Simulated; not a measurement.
Isoelectronic series with 55 electrons, each ion in its NIST ground configuration. Method: Dirac Kohn-Sham, BLYP, spin-unpolarised, spherical densities, point nucleus; open shells fill j = l - 1/2 first; computed with a radial shooting solver on a logarithmic mesh with Libxc functionals. Total energies (hartree) and orbital eigenvalues (hartree):

ion            configuration  E (hartree)      4d5/2      4d3/2      4p3/2      4p1/2
Cs                  [Xe] 6s1   -7790.9771   -2.68005   -2.76413   -5.73592   -6.24317
Eu8+   [Kr] 4d10 4f5 5s2 5p2  -10836.2001   -9.32832   -9.52612  -13.65112  -14.73722
Lu16+          [Kr] 4d10 4f9  -14491.7888  -19.88235  -20.27696  -25.66641  -27.74402
Au24+          [Kr] 4d10 4f9  -18799.8051  -35.74595  -36.49291  -43.27212  -47.09859
Fr32+          [Kr] 4d10 4f9  -23815.0252  -55.81010  -57.10729  -65.32895  -71.98524
Am40+          [Kr] 4d10 4f9  -29622.1673  -80.00087  -82.10952  -91.82182  -102.9068
Lr48+          [Kr] 4d10 4f9  -36347.9387  -108.2983  -111.5544  -122.8077  -140.7138

Run times: 7 timed runs behind this needed 0.12 to 0.15 s of wall time each (median 0.13 s), on one thread (processor not recorded).
